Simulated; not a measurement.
Calculation: BLYP/cc-pVTZ // PBE0-D3(BJ)/def2-TZVP.

Input:
```yaml
crystal:
  periodic: [false, false, false]
  atoms:
    - { symbol: N, position_ang: [0.813863, -0.146001, -0.428984] }
    - { symbol: C, position_ang: [-0.403221, 0.110221, -0.012464] }
    - { symbol: O, position_ang: [-0.990538, 1.194153, -0.09392] }
    - { symbol: H, position_ang: [1.605496, -0.41849, 0.166436] }
    - { symbol: H, position_ang: [-1.025599, -0.739884, 0.368931] }
basis:
  gaussian: { orbitals: cc-pVTZ }
hamiltonian:
  xc: blyp
total_charge: 1
magnetization:
  spin_polarized: true
  initial_magnetization: 2
```

Output:

```
WARN dft: RAYON_NUM_THREADS=2 ignored (pool sized by the plan → 2); use --threads N
Functional definition: BLYP
626 factors; their error is unknown
mean field evaluation 1: about -4584.7658 eV, gradient 5.3e1 eV
mean field evaluation 2: about -4527.8696 eV, gradient 1.1e2 eV
mean field evaluation 4: about -4593.6209 eV, gradient 1.6e1 eV
mean field evaluation 8: about -4594.7424 eV, gradient 4.3e-1 eV
mean field evaluation 16: about -4594.7268 eV, gradient 6.6e-4 eV
mean field -4594.72676854 eV, -168.8530943263 hartree, gradient 2.6e-5 eV, S^2 2.009862; 3 other end points of the search recorded, 0 dependent functions left out
reference -4594.72698352 eV, -168.8531022265 hartree; 12, 10 occupied and 106, 108 virtual orbitals, 626 factors
Total energy: -4594.72698352 eV, -168.8531022265 hartree
```
